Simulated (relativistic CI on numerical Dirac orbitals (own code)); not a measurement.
Inner-shell lines of Lr88+

Method of calculation: Dirac-Coulomb-Breit CI, separate exchange-only KLI orbitals for each configuration, model QED (radiative potential, 1s self-energy scaled to tabulated hydrogen-like ionisation energies), valence Slater integrals scaled by 0.9 (own radial code, finite nucleus).

CI space (outside the closed core 1s2 2s2): 2p6 3s2 3p3, 2p5 3s2 3p3 3d, 2p5 3s2 3p3 4s, 2p5 3s2 3p3 4d, 2p6 3s 3p4, 2p5 3s 3p4 4s. Levels of other configurations are missing.

The table holds the strongest lines. The upper levels have an inner-shell vacancy. Auger decay, open to those above the ionisation limit, is not computed, and radiative decays to configurations outside the model are missing too. Absolute energies can be off by a few tenths of a per cent, and at this charge the scaling can make term splittings too narrow, so close lines can change order. LS names give the leading component, which can be well under half, for lower levels too. Brackets number the levels in order of energy.

```csv
E (eV),Upper,Lower,A (s⁻¹),gA (s⁻¹)
18424.1,2p5 3s2 3p3 3d 2D_5/2 [35],2p6 3s2 3p3 2P°_3/2 [1],3.46e+15,2.08e+16
18432.1,2p5 3s2 3p3 3d 4P_5/2 [90],2p6 3s2 3p3 4S°_3/2 [2],4.70e+15,2.82e+16
18448.7,2p5 3s2 3p3 3d 2D_5/2 [37],2p6 3s2 3p3 2P°_3/2 [1],5.78e+15,3.47e+16
18453.7,2p5 3s2 3p3 3d 2P_3/2 [38],2p6 3s2 3p3 2P°_3/2 [1],9.94e+15,3.98e+16
18454.5,2p5 3s2 3p3 3d 2D_5/2 [138],2p6 3s2 3p3 2P°_3/2 [8],6.43e+15,3.86e+16
18455.3,2p5 3s2 3p3 3d 2F_7/2 [104],2p6 3s2 3p3 2D°_5/2 [3],2.72e+15,2.17e+16
18464.0,2p5 3s2 3p3 3d 2D_3/2 [113],2p6 3s2 3p3 2P°_1/2 [4],9.36e+15,3.74e+16
18467.9,2p5 3s2 3p3 3d 2D_5/2 [108],2p6 3s2 3p3 2D°_5/2 [3],8.24e+15,4.94e+16
18470.7,2p5 3s2 3p3 3d 4P_3/2 [105],2p6 3s2 3p3 4S°_3/2 [2],8.21e+15,3.28e+16
18470.9,2p5 3s2 3p3 3d 2P_3/2 [109],2p6 3s2 3p3 2D°_5/2 [3],7.43e+15,2.97e+16
18476.9,2p5 3s2 3p3 3d 2P_3/2 [140],2p6 3s2 3p3 2P°_3/2 [8],9.26e+15,3.70e+16
18500.4,2p5 3s2 3p3 3d 2F_7/2 [115],2p6 3s2 3p3 2D°_5/2 [3],2.82e+15,2.26e+16
24921.9,2p5 3s2 3p3 3d 2D_3/2 [202],2p6 3s2 3p3 2P°_3/2 [1],6.79e+15,2.72e+16
24923.5,2p5 3s2 3p3 3d 2F_7/2 [325],2p6 3s2 3p3 2D°_5/2 [3],5.55e+15,4.44e+16
24928.6,2p5 3s2 3p3 3d 2D_5/2 [203],2p6 3s2 3p3 2P°_3/2 [1],7.20e+15,4.32e+16
24928.6,2p5 3s2 3p3 3d 4P_3/2 [323],2p6 3s2 3p3 4S°_3/2 [2],5.73e+15,2.29e+16
24933.0,2p5 3s2 3p3 3d 2F_5/2 [324],2p6 3s2 3p3 4S°_3/2 [2],3.39e+15,2.03e+16
24949.4,2p5 3s2 3p3 3d 2D_5/2 [327],2p6 3s2 3p3 2D°_5/2 [3],3.98e+15,2.39e+16
24964.1,2p5 3s2 3p3 3d 2D_5/2 [416],2p6 3s2 3p3 2P°_3/2 [8],7.36e+15,4.42e+16
24968.1,2p5 3s2 3p3 3d 2D_3/2 [417],2p6 3s2 3p3 2P°_3/2 [8],7.22e+15,2.89e+16
```

The run behind this needed 1.6 s of wall time on one thread (processor not recorded).
